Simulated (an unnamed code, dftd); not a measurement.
Species: HBOCl, charge 0, doublet. HBOCl (SMILES [B](O)Cl, doublet).
B3LYP-D3(BJ)/def2-TZVP minimum from the unnamed code:
```xyz
4

B      0.3498     0.7281    -0.1869
Cl    -0.9102    -0.5041    -0.2177
O      1.5073     0.6385     0.4599
H      1.6657    -0.1798     0.9565
```
Charge 0, spin multiplicity 2.

Quantity: enthalpy of formation at 298 K (by atomisation, with harmonic B3LYP-D3(BJ) thermal terms and the atoms' measured values of the G2/97 table; no spin-orbit terms), in kcal/mol. Open shells are spin-unrestricted; no spin-orbit coupling. Correlated methods leave the cores frozen. Rows without X2C or -DK are non-relativistic. CBS(X,Y): correlation extrapolated as X^-3, Hartree-Fock from the larger set (Q,5: extrapolated as (X+1)exp(-9√X)). A bracket is a step between two methods taken in the basis named. Functionals run without relativity, which enters their misses. '+ core + X2C': CCSD(T) terms for core correlation (cc-pwCVTZ, 1s frozen past Ne) and scalar relativity (cc-pVTZ-DK). For partners of very few electrons the exact lower level stands in for a higher one.

| level | program | enthalpy of formation at 298 K (kcal/mol) | difference against the last row |
|---|---|---|---|
| HF/cc-pV(5+d)Z | unnamed code | 37.0 | 91.7 |
| B3LYP-D3(BJ)/def2-TZVPD | unnamed code + dftd3 | -53.6 | 1.1 |
| B3LYP/def2-TZVPD | unnamed code | -51.1 | 3.6 |
| PBE0-D4/def2-TZVPD | unnamed code + dftd4 | -58.2 | -3.5 |
| wB97X-V/def2-TZVPD | unnamed code | -52.7 | 2.0 |
| MP2/CBS(cc-pV(Q+d)Z,cc-pV(5+d)Z) | unnamed code | -70.4 | -15.7 |
| CCSD(T)/cc-pV(5+d)Z | unnamed code | -50.9 | 3.8 |
| CCSDT(Q)/cc-pV(D+d)Z | unnamed code | -23.5 | 31.2 |
| CCSD(T)/CBS(cc-pV(Q+d)Z,cc-pV(5+d)Z) + [CCSDT(Q) - CCSD(T)]/cc-pV(D+d)Z + core + X2C | unnamed code | -54.7 | 0.0 |
